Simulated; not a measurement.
Cartesian coordinates in Å:
```
C 1.376 0.318 0.567
O 0.049 0.448 1.021
Ga -1.352 -0.044 0.057
O -0.892 -0.716 -1.533
H 1.854 1.303 0.539
H 1.446 -0.126 -0.432
H 1.942 -0.312 1.262
H -2.792 0.120 0.596
H -1.632 -0.992 -2.077
```

Total charge 0; spin multiplicity 1.

**Question.** List the CAM-B3LYP/def2-TZVPP orbital energies in eV. (Estimate.)

**Answer.** Computed: Occupied: -10139.72, -1251.31, -1108.64, -1108.50, -1108.49, -522.22, -521.99, -279.62, -151.77, -105.29, -105.00, -104.98, -29.15, -28.88, -25.00, -24.97, -24.94, -24.85, -24.59, -20.01, -15.78, -14.08, -13.71, -13.52, -12.54, -10.66, -10.56, -9.66, -9.24. Lowest empty: 0.32, 0.84, 1.82, 2.89, 3.47, 4.45, 4.58, 4.89.
